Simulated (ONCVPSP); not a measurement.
## Before and after: ONCV potential for Es

ONCVPSP 4.0.1 input, shortened (lines: element, Z, core and valence counts, functional; n l f; lmax; l rc ep ncon nbas qcut; lloc lpopt rc5 dvloc0; l nproj debl; icmod fcfact rcfact), PBE, fully relativistic:

```
  Es 99.00   12    6        4      upf
    1    0    2.00
    2    0    2.00
    2    1    6.00
    3    0    2.00
    3    1    6.00
    3    2   10.00
    4    0    2.00
    4    1    6.00
    4    2   10.00
    4    3   14.00
    5    0    2.00
    5    1    6.00
    5    2   10.00
    5    3   10.00
    6    0    2.00
    6    1    6.00
    6    2    1.00
    7    0    2.00
    3
    0    1.90    0.00    3    8    7.50
    1    2.05    0.00    4    7    5.30
    2    1.15    0.00    5    9   11.60
    3    1.05    0.00    3    8   11.00
    4    5    0.90    1.00
    0    2    3.90
    1    3    3.50
    2    2    1.60
    3    2    0.60
    3    5.75    1.60
```

Open shells are filled in proportion to 2j + 1.

Change: s: qcut 4.9; p: qcut 3.4; d: qcut 7.5; f: qcut 7.1.

Cutoffs: the cutoffs (Ha) at which the residual kinetic energy of the hardest occupied pseudo-wave falls to 1 and 0.1 mHa per electron; they do not see the model core or the augmentation charge, which bear on the density cutoff. Errors are all-electron minus pseudo energies relative to the spin-unpolarised reference configuration.

Question: What does the change do?

Answer: The bound ghosts move from p, s to f, p, s; of the 3 tests that both files solve, the error grows in 3 and shrinks in 0 by more than 15 % and 0.3 meV (median size 23.6 → 98.5 meV); the range in which the s phases agree narrows (upper end at the end of the scan → 3.5).

```tsv
quantity	base	changed
cutoffs, loose and tight	123 Ha, 326 Ha	not determined
bound ghosts	s, p3/2	s, f7/2, f5/2, p3/2
GHOST(+) flags under 300 eV	p1/2 at 46.7 eV	p1/2 at 34.4 eV, s at 124.0 eV
largest miss of a reference level, eV	0.01	0.07
tests with a reliable result	3 of 4	3 of 4
error for 5d10 5f11 6s2 6p6 6d0 7s2, meV [ΔE -5.39 eV]	+20	+88
error for 5d10 5f11 6s2 6p6 6d0 7s1, meV [ΔE 1.30 eV]	+24	+99
error for 5d10 5f11 6s2 6p6 6d1 7s0, meV [ΔE 4.46 eV]	+24	+103
s: phases at 1.93 bohr within 0.05 rad from the reference energy up to (Ha; the scan ends near 5)	to the end of the scan	3.5
p3/2: phases at 2.08 bohr within 0.05 rad from the reference energy up to (Ha; the scan ends near 5)	to the end of the scan	to the end of the scan
p1/2: phases at 2.08 bohr within 0.05 rad from the reference energy up to (Ha; the scan ends near 5)	1.7	1.2
d5/2: phases at 1.17 bohr within 0.05 rad from the reference energy up to (Ha; the scan ends near 5)	to the end of the scan	to the end of the scan
d3/2: phases at 1.17 bohr within 0.05 rad from the reference energy up to (Ha; the scan ends near 5)	to the end of the scan	to the end of the scan
f7/2: phases at 1.06 bohr within 0.05 rad from the reference energy up to (Ha; the scan ends near 5)	to the end of the scan	to the end of the scan
f5/2: phases at 1.06 bohr within 0.05 rad from the reference energy up to (Ha; the scan ends near 5)	to the end of the scan	to the end of the scan
rms error of d²Exc/dni dnj with the model core, mHa	2.29	2.18
```

 A true bound ghost makes a file unfit for plane-wave use even where its test errors are small: the radial tests pick states by their node count and pass the ghost by.

Run times: of two timed runs behind this, the shorter took 11 s of wall time and the longer 12 s, on one thread (processor not recorded).
